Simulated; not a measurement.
Relaxing a trial structure of CH2SSiSn

The starting geometry of this gas-phase singlet was optimised with GFN2-xTB.

```yaml
atoms:
  - { symbol: C, position_ang: [-1.8113, 1.1740, -0.6695] }
  - { symbol: S, position_ang: [-2.5697, 1.4012, 2.7029] }
  - { symbol: Si, position_ang: [-2.8921, 1.6752, 0.7555] }
  - { symbol: Sn, position_ang: [-2.0258, 1.4091, -2.6864] }
  - { symbol: H, position_ang: [-0.9120, 0.6717, -0.3026] }
  - { symbol: H, position_ang: [-4.0938, 2.3404, 0.2571] }
```

Predict what becomes of its bonds when it is optimised with PBE0-D3(BJ)/def2-SVP.

New bonds form, giving a structure with H6 bridging Si3 and Sn4, given below by its coordinates. Contacts that close: Si3–Sn4 (3.56 → 2.82 Å), Sn4–H6 (3.72 → 2.12 Å).

The energy falls by 0.30 eV over 16 steps:

```json
{"step": "1", "E − E(last) (eV)": "0.298"}
{"step": "3", "E − E(last) (eV)": "0.210"}
{"step": "4", "E − E(last) (eV)": "0.202"}
{"step": "6", "E − E(last) (eV)": "0.183"}
{"step": "8", "E − E(last) (eV)": "0.146"}
{"step": "9", "E − E(last) (eV)": "0.085"}
{"step": "11", "E − E(last) (eV)": "0.014"}
{"step": "13", "E − E(last) (eV)": "0.004"}
{"step": "14", "E − E(last) (eV)": "0.001"}
{"step": "16", "E − E(last) (eV)": "0.000"}
```

Final geometry (Å):

```xyz
6

C    -1.5537    1.0331   -0.5374
S    -3.0305    1.6425    2.6637
Si   -2.6341    1.5374    0.7517
Sn   -2.7600    1.7601   -2.0561
H    -0.5899    0.5198   -0.5428
H    -3.7364    2.1788   -0.2222
```

Frequencies at the end are all real (lowest 125 cm⁻¹). Atoms past krypton carry core potentials, without spin–orbit terms. Run with an electronic-structure code, 2.7 min on 1 thread of Intel(R) Xeon(R) Processor @ 2.50GHz (Skylake/Cascade Lake) (shared host).
